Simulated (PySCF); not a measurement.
C8H9O (doublet state).
Cartesian coordinates in Å at the GFN2-xTB level; atoms count from 1:
```xyz
18
C8H9O angstrom
C      2.743   -1.033    0.555
C      2.037   -0.705   -0.518
C      0.643   -0.256   -0.517
C      0.178    0.473   -1.622
C     -1.115    1.094   -1.662
O     -1.563    1.640   -2.660
C     -1.875    1.092   -0.344
C     -1.651   -0.183    0.463
C     -0.222   -0.576    0.503
H      3.772   -1.339    0.480
H      2.334   -0.994    1.551
H      2.506   -0.725   -1.493
H      0.802    0.584   -2.496
H     -2.936    1.256   -0.539
H     -1.505    1.952    0.225
H     -2.042   -0.066    1.477
H     -2.218   -1.006    0.004
H      0.104   -1.205    1.316
```

The hyperfine couplings belong to this conformer and change with its torsions.

The species is `C=CC1=CC(=O)CC[CH]1` [radical].

Computed, not measured: UKS B3LYP, pcH-1 on C H O, non-relativistic, mean-field spin-orbit, GIAO (PySCF 2.14.0). One conformer (not necessarily the lowest) at the GFN2-xTB geometry, without solvent, vibrations or thermal averaging. Couplings are sensitive to structure, and on GFN2-xTB geometries they can be far from those on DFT ones. The frame is twisted about the C2–C3 bond at this geometry (dihedral H12–C2–C3–C4 = -19°); couplings at other torsion angles weren't computed. No stability test was run, so a lower SCF solution isn't excluded. ⟨S²⟩ is 0.783 where a pure state has 0.75.

Principal values of hyperfine tensors in MHz (contact and dipolar terms together), for some of the nuclei:

```tsv
atom	isotope	A1	A2	A3
H17	1H	82.70	83.68	91.00
C9	13C	3.09	4.71	144.10
C3	13C	-64.03	-31.37	-27.48
H18	1H	-61.31	-39.01	-14.57
H13	1H	-55.46	-36.87	-14.29
C5	13C	-33.93	-24.01	-19.92
H16	1H	17.56	18.70	26.09
C8	13C	-19.00	-17.54	-16.66
```

Q: Split each tensor into its isotropic and traceless parts, and turn a_iso into mT with g = 2.0039.

A: a_iso is a third of the trace, T = A − a_iso, and a(mT) = a(MHz)/(g × 13.996).

```json
{"atom": "H17", "a_iso (MHz)": "85.79", "a_iso (mT)": "3.059", "T1": "-3.09", "T2": "-2.12", "T3": "5.20"}
{"atom": "C9", "a_iso (MHz)": "50.63", "a_iso (mT)": "1.805", "T1": "-47.55", "T2": "-45.92", "T3": "93.47"}
{"atom": "C3", "a_iso (MHz)": "-40.96", "a_iso (mT)": "-1.460", "T1": "-23.07", "T2": "9.59", "T3": "13.48"}
{"atom": "H18", "a_iso (MHz)": "-38.30", "a_iso (mT)": "-1.366", "T1": "-23.01", "T2": "-0.71", "T3": "23.72"}
{"atom": "H13", "a_iso (MHz)": "-35.54", "a_iso (mT)": "-1.267", "T1": "-19.92", "T2": "-1.33", "T3": "21.25"}
{"atom": "C5", "a_iso (MHz)": "-25.95", "a_iso (mT)": "-0.925", "T1": "-7.98", "T2": "1.95", "T3": "6.03"}
{"atom": "H16", "a_iso (MHz)": "20.78", "a_iso (mT)": "0.741", "T1": "-3.22", "T2": "-2.08", "T3": "5.31"}
{"atom": "C8", "a_iso (MHz)": "-17.73", "a_iso (mT)": "-0.632", "T1": "-1.26", "T2": "0.20", "T3": "1.07"}
```

Q: What spin density at the nucleus of H18 lies behind its contact coupling (g_N = 5.58569)?

A: a_FC = 800.24 MHz bohr³ × g_N × ρ(0)/(2S). With a_FC = -38.30 MHz and 2S = 1, ρ(0) = -0.008568 bohr⁻³. In magnitude that is 2.7 % of the 1/π = 0.318 of a free hydrogen atom.

Q: C4 (13C, g_N = 1.40482) isn't in the table. Its spin density at the nucleus is 0.04022 bohr⁻³. What is its contact coupling?

A: By the same relation, a_FC = 45.2 MHz. Its full tensor has the principal values 1.91, 3.28, 130.46 MHz.

Q: Name the largest traceless tensor T of the table and describe it.

A: C9: -47.5, -45.9, 93.5 MHz, axial, in the ratio −1:−1:+2, the form that spin in one p orbital centred on that nucleus gives.

Q: In a single crystal, with the field along each principal axis of the tensor of H17 in turn, what first-order splitting does this nucleus give (isotropic g, quadrupole terms neglected)?

A: 2 lines (I = 1/2), spaced by |A_i|/(g × 13.996): 2.95, 2.98, 3.24 mT along the axes of A1, A2 and A3.

The run took 83 s of wall time (with the writing of density and orbital grids) on one thread of an AMD EPYC 7B13 (shared host), and the process peaked at 1.1 GiB of memory.
